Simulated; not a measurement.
`[AlH2][SiH2][ZnH]` + `O=C[TeH]` → `O=C[Te][SiH2][AlH2]` + `[ZnH2]`  (cleavage of the Si–Zn bond)

Program: an electronic-structure code. Geometries: PBE0-D4/def2-TZVP. ΔE: electronic, gas phase. CCSD(T)/CBS is the MP2 limit (def2-TZVPP, def2-QZVPP) plus CCSD(T) − MP2 in def2-TZVPP, frozen cores. DFT in def2-TZVPP. Elements past krypton have def2 core potentials. For Te outer-core shells are correlated without core-valence functions, which leaves a few kJ/mol of doubt a bond. Scalar relativity is left out up to krypton. Each species was taken in one conformer, which may not be the lowest. Close contacts that the SMILES don't draw, and that count in the energies: Al···Te 2.86 Å in `O=C[Te][SiH2][AlH2]`.

`[AlH2][SiH2][ZnH]`:

```xyz
8

Al    1.653   -0.771    0.217
Si   -0.753   -0.421    0.210
Zn   -1.347    1.730   -0.614
H     2.390   -1.329   -1.077
H     2.530   -0.347    1.474
H    -1.315   -0.559    1.589
H    -1.434   -1.443   -0.643
H    -1.723    3.140   -1.156
```

`O=C[TeH]`:

Z-matrix (Å, degrees):
```
C
O 1 1.188
Te 1 2.145 2 123.5
H 1 1.106 2 123.6 3 -180.0
H 3 1.658 1 91.4 2 -180.0
```

`O=C[Te][SiH2][AlH2]`:

Z-matrix (Å, degrees):
```
Si
Al 1 2.404
Te 1 2.613 2 69.4
H 1 1.490 2 126.7 3 91.4
H 1 1.487 2 124.7 3 -90.2
H 2 1.587 1 114.7 3 -90.6
H 2 1.581 1 118.1 3 95.6
C 3 2.187 1 92.3 2 82.5
O 8 1.182 3 122.7 1 173.0
H 8 1.106 3 112.8 1 -7.3
```

`[ZnH2]`:

Cartesian coordinates in Å:
```
Zn 0.000 0.000 0.000
H 0.396 -1.350 -0.637
H -0.396 1.350 0.637
```

Question: Is it downhill or uphill in electronic energy at CCSD(T)/CBS, and by how much? (Best estimate.)

Answer: Computed: Downhill: ΔE = -11.9 kcal/mol.

Question: What do these levels give: PBE-D4, r2SCAN-D4, ωB97M-V, CCSD/def2-SVP, MP2/def2-QZVPP, MP2/CBS(def2)? (Estimate.)

Answer: The calculation gave: PBE-D4 -11.4, r2SCAN-D4 -11.7, ωB97M-V -11.4, CCSD/def2-SVP -6.4, MP2/def2-QZVPP -14.5, MP2/CBS(def2) -15.1 kcal/mol.

Largest T1 diagnostic among the species: 0.016.

From BLYP to BHLYP (50 % exact exchange), in def2-TZVPP and without D4, ΔE moves by −0.8 kcal/mol. The D4 term adds −3.5 kcal/mol with B3LYP and −1.9 kcal/mol with PBE0; it sums over pairs of atoms, weighted by their polarisabilities, and B3LYP, whose exchange is more repulsive, gets the larger term.

B3LYP here is the variant with VWN-RPA as its local correlation; programs differ in this.

Wall times of runs on species here (3 to 10 atoms): PBE0-D4/def2-TZVPP single point (4 runs), 0.75 to 4.4 s each; r2SCAN-D4/def2-TZVPP single point (4 runs), 1.4 to 6 s each; B97M-V/def2-TZVPP single point (4 runs), 1.8 to 14 s each; wB97M-V/def2-TZVPP single point (4 runs), 2.7 to 16 s each; MP2/def2-QZVPP single point (2 runs), 7 to 28 s each; CCSD(T)/def2-TZVPP single point (2 runs), 22 s to 4.6 min each. They ran on 2 to 4 threads of various AMD EPYC and Arm Neoverse processors (where recorded). Some hosts were shared, and the program was a development build.
